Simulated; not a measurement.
Loss of H2: C2H3F2Ga → C2HF2Ga + H2

Species: C2H3F2Ga `C=[CH][Ga]([F])[F]`, singlet; C2HF2Ga `C#[C][Ga]([F])[F]`, singlet; H2 (hydrogen), singlet. 

Shapes, held fixed at every level: PBE0-D4/def2-TZVP. Programs: an electronic-structure code. The zero-point and thermal change to 298 K, harmonic and unscaled (PBE0-D4/def2-TZVP), is -27.3 kJ/mol.

```tsv
level	kind	ΔH(298 K) (kJ/mol)	less CCSD(T)/def2-TZVPP
HF/def2-SVP	Hartree–Fock	+166.5	+15.4
HF/def2-TZVPP	Hartree–Fock	+151.3	+0.2
r2SCAN-D4/def2-TZVPP	meta-GGA	+169.9	+18.8
BHLYP-D4/def2-TZVPP	global hybrid	+173.2	+22.1
B2PLYP/def2-TZVPP	double hybrid	+151.5	+0.4
MP2/def2-TZVPP	perturbation theory	+142.9	-8.2
CCSD/def2-TZVPP	coupled cluster or CI	+154.1	+3.0
CCSD(T)/def2-TZVPP	coupled cluster or CI	+151.1	0.0
```

The highest level, CCSD(T)/def2-TZVPP, gives ΔH(298 K) = +151.1 kJ/mol; the levels span +142.9 to +173.2. The column of differences is taken from that level and isn't an error. No measured value is set beside it here. Relativity is left out for Ga unless named. Correlated rows may include outer-core shells of Ga, which these sets cover unevenly.

Time and hardware: 18 timed runs behind this (inputs of 2 to 8 atoms) took 0.1 to 73 s of wall time each (median 2.7 s), on 2 to 4 threads of Intel Xeon 6975P-C (where recorded). Some hosts were shared, and the program was a development build.
